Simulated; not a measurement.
Problem. The mean radii <r> (bohr) of the occupied orbitals of an atom or ion are listed with their occupations. Calculated with a radial shooting solver on a logarithmic mesh with Libxc functionals: Dirac Kohn-Sham, PBE, spin-unpolarised, spherical densities, point nucleus.

orbital     occ.      <r>
1s1/2          2  0.01157
2s1/2          2  0.04730
2p1/2          2  0.03768
2p3/2          4  0.04909
3s1/2          2   0.1181
3p1/2    1.33333   0.1095
3p3/2    2.66667   0.1269

Name the element and its charge. Open shells, if any, are shared by 2j + 1.

Solution. Z = 102, nobelium, charge +86: No86+ in [Ne] 3s2 3p4. The 1s radius gives Z: for a bare nucleus <r> = (2 gamma + 1)/(2Z) with gamma = sqrt(1 - (Z/c)^2), 0.01145 bohr for Z = 102, and screening makes it slightly larger (0.01157 here). The occupations add up to 16, and the charge is Z minus that.

Cost: the calculation behind this took 0.06 s of wall time on one thread (processor not recorded).
